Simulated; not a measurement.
`[OH][GeH3]` + `C#CCS(=O)(=O)c1ccccc1` → `C#[C][GeH2][OH]` + `CS(=O)(=O)c1ccccc1`  (formal exchange of groups at a Ge–H bond)

Calculated with an electronic-structure code (gas phase, PBE0-D4/def2-TZVP geometries, no zero-point term in ΔE). CBS: MP2 limit from def2 TZ/QZ plus the TZ coupled-cluster correction, frozen cores. For Ge outer-core shells are correlated without core-valence functions, which leaves a few kJ/mol of doubt a bond. Scalar relativity is left out up to krypton. One conformer a species, not always the lowest.

`[OH][GeH3]`:

Z-matrix (Å, degrees):
```
Ge
O 1 1.783
H 1 1.531 2 104.3
H 1 1.541 2 109.9 3 119.6
H 1 1.541 2 109.9 3 -119.6
H 2 0.959 1 112.7 3 180.0
```

`C#CCS(=O)(=O)c1ccccc1`:

Cartesian coordinates in Å:
```
C -1.716 -2.271 -1.580
C -2.035 -1.464 -0.753
C -2.398 -0.488 0.242
S -1.567 1.105 0.038
O -1.834 1.573 -1.290
O -1.944 1.879 1.188
C 0.144 0.703 0.161
C 0.746 0.688 1.411
C 2.088 0.361 1.505
C 2.809 0.056 0.359
C 2.197 0.081 -0.887
C 0.854 0.407 -0.993
H -1.439 -2.988 -2.316
H -2.172 -0.826 1.256
H -3.459 -0.223 0.192
H 0.168 0.953 2.288
H 2.575 0.353 2.473
H 3.860 -0.197 0.436
H 2.767 -0.148 -1.778
H 0.355 0.447 -1.952
```

`C#[C][GeH2][OH]`:

Cartesian coordinates in Å:
```
C -1.951 0.442 -1.205
C -0.998 0.258 -0.491
Ge 0.466 -0.005 0.677
O 1.725 -0.750 -0.334
H -2.789 0.599 -1.845
H 0.066 -0.956 1.817
H 0.952 1.347 1.225
H 2.529 -0.935 0.156
```

`CS(=O)(=O)c1ccccc1`:

```xyz
18

C     1.406    1.121   -1.977
S     1.852    0.270   -0.489
O     2.501   -0.955   -0.867
O     2.511    1.215    0.370
C     0.289   -0.135    0.234
C    -0.303    0.759    1.113
C    -1.531    0.441    1.671
C    -2.149   -0.759    1.349
C    -1.542   -1.651    0.476
C    -0.314   -1.342   -0.087
H     0.836    2.014   -1.724
H     0.830    0.453   -2.615
H     2.346    1.393   -2.460
H     0.210    1.679    1.367
H    -2.003    1.127    2.364
H    -3.108   -1.006    1.790
H    -2.022   -2.593    0.239
H     0.191   -2.031   -0.753
```

| level | ΔE (eV) |
| --- | --- |
| MP2/def2-TZVPP | -0.52 |
| CCSD/def2-TZVPP | -0.56 |

Problem. What does CCSD(T)/CBS give? (Best estimate.)

Solution. The calculation gave: -0.53 eV. The listed levels differ from it by 0.01, -0.03 eV.

Largest T1 diagnostic among the species: 0.014.

In def2-TZVPP, CCSD(T) changes the Hartree–Fock value by +0.09 eV (the triples alone add +0.02 eV) and MP2 changes it by +0.11 eV. From PBE to PBE0 (25 % exact exchange), in def2-TZVPP and without D4, ΔE moves by −0.04 eV.

CCSD(T)/CBS has its own doubt, a few kJ/mol and more with outer-core shells, so smaller differences from it don't rank the levels.

Wall-clock times of runs on species here (6 to 20 atoms): PBE0-D4/def2-TZVPP single point (4 runs), 0.4 to 3.6 s each on 2 to 4 threads, plus one NVIDIA H100 GPU for 2 of the runs; PBE0-D4/def2-TZVP relaxation (4 runs), 2.2 to 29 s each on 2 to 4 threads, plus one NVIDIA H100 GPU for 2 of the runs; CCSD(T)/def2-TZVPP single point (4 runs), 2.5 s to 2.1 min each on 2 to 4 threads, plus one NVIDIA H100 GPU for 2 of the runs; PBE0-D4/def2-TZVP vibrational analysis (2 runs), 11 s to 2.4 min each on 2 to 4 threads. They ran on various AMD EPYC, Arm Neoverse and Intel Xeon processors. The hosts and some GPUs were shared with other jobs. The program was a development build.
